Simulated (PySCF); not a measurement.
C6H8F3P.
Bonds: F1–C2, C2–F3, C2–F4, C2–C5, C5–P6, P6–C7, C7–C8, C8–C9 (double), C9–C10, P6–C10. Hydrogens: H11, H12 on C5; H13, H14 on C7; H15 on C8; H16 on C9; H17, H18 on C10.

The same species was optimised twice, with GFN2-xTB and with PBE0-D3(BJ)/def2-SVP (PySCF), and the same property calculations (PySCF, gas phase) were run on both structures.

```json
{"coordinate": "C8=C9 (Å)", "GFN2-xTB": "1.321", "PBE0-D3(BJ)/def2-SVP": "1.337", "change": "+0.016"}
{"coordinate": "C5–P6 (Å)", "GFN2-xTB": "1.884", "PBE0-D3(BJ)/def2-SVP": "1.873", "change": "-0.011"}
{"coordinate": "P6–C7 (Å)", "GFN2-xTB": "1.868", "PBE0-D3(BJ)/def2-SVP": "1.876", "change": "+0.008"}
{"coordinate": "F1–C2 (Å)", "GFN2-xTB": "1.347", "PBE0-D3(BJ)/def2-SVP": "1.338", "change": "-0.009"}
{"coordinate": "P6–C10 (Å)", "GFN2-xTB": "1.867", "PBE0-D3(BJ)/def2-SVP": "1.875", "change": "+0.008"}
{"coordinate": "C2–F3 (Å)", "GFN2-xTB": "1.341", "PBE0-D3(BJ)/def2-SVP": "1.334", "change": "-0.007"}
{"coordinate": "C7–C8 (Å)", "GFN2-xTB": "1.498", "PBE0-D3(BJ)/def2-SVP": "1.502", "change": "+0.004"}
{"coordinate": "C9–C10 (Å)", "GFN2-xTB": "1.498", "PBE0-D3(BJ)/def2-SVP": "1.500", "change": "+0.002"}
{"coordinate": "C2–F4 (Å)", "GFN2-xTB": "1.343", "PBE0-D3(BJ)/def2-SVP": "1.343", "change": "0.000"}
{"coordinate": "C2–C5 (Å)", "GFN2-xTB": "1.503", "PBE0-D3(BJ)/def2-SVP": "1.503", "change": "0.000"}
{"coordinate": "C2–C5–P6 (°)", "GFN2-xTB": "109.4", "PBE0-D3(BJ)/def2-SVP": "115.0", "change": "+5.6"}
{"coordinate": "F1–C2–C5 (°)", "GFN2-xTB": "112.6", "PBE0-D3(BJ)/def2-SVP": "111.0", "change": "-1.6"}
{"coordinate": "F4–C2–C5 (°)", "GFN2-xTB": "113.0", "PBE0-D3(BJ)/def2-SVP": "111.9", "change": "-1.1"}
{"coordinate": "F1–C2–F4 (°)", "GFN2-xTB": "105.9", "PBE0-D3(BJ)/def2-SVP": "106.9", "change": "+1.0"}
{"coordinate": "F1–C2–F3 (°)", "GFN2-xTB": "106.3", "PBE0-D3(BJ)/def2-SVP": "107.3", "change": "+1.0"}
{"coordinate": "C7–P6–C10 (°)", "GFN2-xTB": "90.5", "PBE0-D3(BJ)/def2-SVP": "91.3", "change": "+0.8"}
{"coordinate": "F3–C2–F4 (°)", "GFN2-xTB": "106.4", "PBE0-D3(BJ)/def2-SVP": "107.2", "change": "+0.8"}
{"coordinate": "C5–P6–C10 (°)", "GFN2-xTB": "97.7", "PBE0-D3(BJ)/def2-SVP": "98.3", "change": "+0.6"}
{"coordinate": "F1–C2–C5–P6 (°)", "GFN2-xTB": "-172", "PBE0-D3(BJ)/def2-SVP": "-178", "change": "-6"}
{"coordinate": "C2–C5–P6–C7 (°)", "GFN2-xTB": "180", "PBE0-D3(BJ)/def2-SVP": "-176", "change": "+4"}
```

Rotational constants: A = 2329, B = 697.3, C = 668.4 MHz (GFN2-xTB) against A = 2285, B = 685.0, C = 657.3 MHz (PBE0-D3(BJ)/def2-SVP). Point groups within 0.08 Å: C1 and C1.

On the GFN2-xTB structure: HOMO (eV) -7.18 [PBE0/pcSseg-1]; LUMO (eV) 0.05 [PBE0/pcSseg-1]; dipole (D) 3.19 [PBE0/pcSseg-1]; GIAO shielding of F1/F3/F4 (mean) (ppm) 245.7 [PBE0/pcSseg-1]; GIAO shielding of C2 (ppm) 50.7 [PBE0/pcSseg-1]; GIAO shielding of C5 (ppm) 149.1 [PBE0/pcSseg-1]; GIAO shielding of P6 (ppm) 356.3 [PBE0/pcSseg-1]; GIAO shielding of C7/C10 (mean) (ppm) 148.7 [PBE0/pcSseg-1]; GIAO shielding of C8/C9 (mean) (ppm) 49.8 [PBE0/pcSseg-1].

What do these properties become on the PBE0-D3(BJ)/def2-SVP structure?

```
                                    property          level  on GFN2-xTB  on PBE0-D3(BJ)/def2-SVP  change
                                   HOMO (eV)  PBE0/pcSseg-1        -7.18                    -7.11   +0.07
                                   LUMO (eV)  PBE0/pcSseg-1         0.05                     0.03   -0.02
                                  dipole (D)  PBE0/pcSseg-1         3.19                     2.98   -0.21
energy, GFN2-xTB geometry as zero (kcal/mol)  PBE0/pcSseg-1          0.0                     -1.3    -1.3
     GIAO shielding of F1/F3/F4 (mean) (ppm)  PBE0/pcSseg-1        245.7                    250.7    +5.0
                  GIAO shielding of C2 (ppm)  PBE0/pcSseg-1         50.7                     52.5    +1.8
                  GIAO shielding of C5 (ppm)  PBE0/pcSseg-1        149.1                    148.6    -0.5
                  GIAO shielding of P6 (ppm)  PBE0/pcSseg-1        356.3                    359.6    +3.3
       GIAO shielding of C7/C10 (mean) (ppm)  PBE0/pcSseg-1        148.7                    148.0    -0.7
        GIAO shielding of C8/C9 (mean) (ppm)  PBE0/pcSseg-1         49.8                     46.0    -3.8
```

The heavy atoms differ by 0.069 Å rms after alignment. Among bonds between heavy atoms C8=C9 changes most (+0.016 Å). Changes are differences of the printed values. Neither structure is proved a minimum here.

Wall-clock times with 18 atoms in the input: PBE0/pcSseg-1 NMR shielding (2 runs), 44 to 98 s each; PBE0-D3(BJ)/def2-SVP geometry optimisation, 2.8 min. They ran on one thread of Arm Neoverse N1 or Arm Neoverse V2. The times give a sense of scale, and aren't a controlled comparison. The hosts were shared with other jobs, which can slow a run.
